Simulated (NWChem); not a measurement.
```json
[
 {"": "A", "SMILES": "C[S][Cd][F]", "formula": "CH3CdFS", "geometry optimised at": "PBE-D3(BJ)/def2-SVP"},
 {"": "B", "SMILES": "O[Te]O[SiH3]", "formula": "SiH4TeO2", "geometry optimised at": "PBE-D3(BJ)/def2-SVP"},
 {"": "C", "SMILES": "[OH][Cd][SH]", "formula": "CdH2SO", "geometry optimised at": "PBE0/def2-SVP"},
 {"": "D", "SMILES": "C=[CH][InH][Br]", "formula": "C2H4BrIn", "geometry optimised at": "PBE0/def2-SVP"}
]
```

Q: Rank by dipole moment, lowest first, as NWChem gives it at Hartree-Fock/3-21G, non-relativistic. Flexible species stand in one conformer each, which need not be the lowest.

A: A (1.85 D), C (2.44 D), B (3.30 D), D (4.08 D)
